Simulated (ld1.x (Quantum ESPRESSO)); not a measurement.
**Ag: TM pseudisation with PBE, fully relativistic reference atom.**

* Element: silver (Ag)
* Generator: ld1.x (Quantum ESPRESSO) 7.5
* Type: norm-conserving Troullier–Martins (Kleinman–Bylander form)
* Functional: PBE
* Relativity: fully relativistic
* Frozen core: [Kr]
* Valence charge: 11
* Reference configuration: 4d10 5s1 5p0
* Partial waves: 5s (bound): rc 1.90 bohr; 4d (bound): rc 1.80 bohr; 5p (bound, empty): rc 3.50 bohr
* Local potential: the p channel
* Core correction: a·sin(br)/r model core inside 1.60 bohr

Open shells are filled in proportion to 2j + 1 (rel_dist='average').

All-electron outer shells of the reference configuration (PBE, scalar-relativistic, ld1.x):

```tsv
shell	level (eV)	outermost node (bohr)	outermost maximum (bohr)
4s	-95.05	0.44	0.82
4p	-58.57	0.44	0.87
4d	-7.44	0.43	1.04
5s	-4.40	1.11	2.49
5p	-0.74	1.25	3.86
```

Question: Does the generator finish with these settings?

Answer: Yes, a potential is produced.

Question: Estimate the cutoffs (Ry, on a coarse ladder) from which the occupation-weighted sum of valence levels, in a spherical-Bessel basis at the reference potential, stays within 10 and 1 mRy of its value at 400 Ry.

Answer: 60 Ry and 90 Ry.

Question: Does the potential have ghost states?

Answer: No extra level below or beside the all-electron valence levels (s, d3/2, d5/2, p1/2, p3/2, f tested). The logarithmic derivative shows an extra or strongly shifted pseudo pole above the reference energy (s near 1.25 Ry).

Question: Which valence shell sets the plane-wave cutoff?

Answer: 4d: its level needs 60 Ry to come within 1 mRy, against 35 Ry for 5s.

Question: Tests: 4d10 5s0 5p0; 4d9 5s0 5p0; 4d8 5s0 5p0; 4d9 5s1 5p0; 4d7 5s0 5p0; 4d9 5s1 5p1; 4d10 5s0 5p1. Which has the largest error in its energy relative to the reference configuration, and how large is it?

Answer: 4d7 5s0 5p0, with -2409 meV (all-electron minus pseudo) on +117.78 eV.

The calculation behind this took 1.8 s of wall time on one thread (processor not recorded).
